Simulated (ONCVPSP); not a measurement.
## Pseudopotential generation for Lr: ONCV, LDA (Perdew-Wang 92), fully relativistic.

- Element: lawrencium
- Generator: ONCVPSP 4.0.1
- Type: optimised norm-conserving Vanderbilt (ONCV)
- Functional: LDA (Perdew-Wang 92)
- Relativity: fully relativistic
- Frozen core: [Xe] 4f14 5d10
- Valence charge: 25
- Reference configuration: 5f14 6s2 6p6 7s2 7p1
- Partial waves: 6s+7s: rc 1.85 bohr, ncon 4, nbas 7, qcut 8.1 1/bohr, 2 projectors; 6p+7p: rc 3.00 bohr, ncon 4, nbas 8, qcut 4.3 1/bohr, 2 projectors; d scattering state at 0.24 Ha: rc 2.45 bohr, ncon 3, nbas 7, qcut 4.4 1/bohr, 1 projector; 5f: rc 1.30 bohr, ncon 3, nbas 7, qcut 11.6 1/bohr, 2 projectors, debl 3.6 Ha
- Local potential: polynomial inside 1.20 bohr (lpopt 3, dvloc0 4 Ha)
- Core correction: none

Open shells are filled in proportion to 2j + 1.

In the d channel the program set the typed energies aside and used 0.050 Ha (j = l + 1/2; the other j can differ).

All-electron outer shells of the reference configuration (LDA (PZ), scalar-relativistic, ld1.x):

| shell | level (eV) | outermost node (bohr) | outermost maximum (bohr) |
| --- | --- | --- | --- |
| 5d | -160.58 | 0.36 | 0.64 |
| 6s | -73.99 | 0.62 | 1.07 |
| 6p | -32.61 | 0.72 | 1.32 |
| 5f | -14.47 | 0.35 | 0.76 |
| 7s | -6.82 | 1.40 | 2.79 |
| 7p | -1.99 | 1.84 | 4.22 |

What the tests gave:

* Cutoffs needed: 59 Ha and 66 Ha (the cutoffs (Ha) at which the residual kinetic energy of the hardest occupied pseudo-wave falls to 1 and 0.1 mHa per electron)
* Ghost test: no bound ghost flagged; GHOST(+) flagged for s at 169.8 eV
* Configuration tests: 1 of 4 tests not solved or not reliable

Generation and tests took about 11 s on one core of a shared server CPU.
